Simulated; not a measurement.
Species: Lr I. Configuration: [Rn] 5f14 7s2 7p1. Calculated with a radial shooting solver on a logarithmic mesh with Libxc functionals: scalar-relativistic Kohn-Sham, PW91, spin-polarised, spherical densities, finite nucleus; open shells are filled with parallel spins first (spin-orbit coupling, left out, can overturn this in heavy ions); Fermi nuclear charge, rms radius 5.95 fm (estimated from 0.836 A^(1/3) + 0.57 fm).

Normalised radial functions P(r) = r R(r), r in bohr:

r	7s down	7p up
0.001843	0.0419	0.0022
0.003027	0.0484	0.0046
0.004971	0.0476	0.0095
0.008228	0.0306	0.0187
0.01351	-0.0090	0.0322
0.02219	-0.0587	0.0438
0.03644	-0.0625	0.0327
0.06031	0.0355	-0.0220
0.09904	0.0940	-0.0591
0.1626	-0.0817	0.0307
0.2671	-0.0595	0.0647
0.4421	0.1918	-0.1084
0.726	-0.1723	0.0144
1.192	-0.1845	0.2036
1.958	0.4339	-0.0484
3.241	0.6039	-0.4238
5.322	0.2589	-0.4487
8.739	0.0334	-0.1819
14.35	0.0007	-0.0267

7s down: eigenvalue -6.347 eV, 6 radial nodes at r = 0.0123, 0.0523, 0.135, 0.293, 0.609, 1.40 bohr, <r> = 3.30 bohr, 90 % of the charge inside 4.86 bohr. 7p up: eigenvalue -2.142 eV, 5 radial nodes at r = 0.0510, 0.144, 0.326, 0.708, 1.84 bohr, <r> = 5.13 bohr, 90 % of the charge inside 7.70 bohr.

Run time: the calculation behind this took 0.37 s of wall time on one thread of Arm Neoverse V2. The host was shared with other jobs.
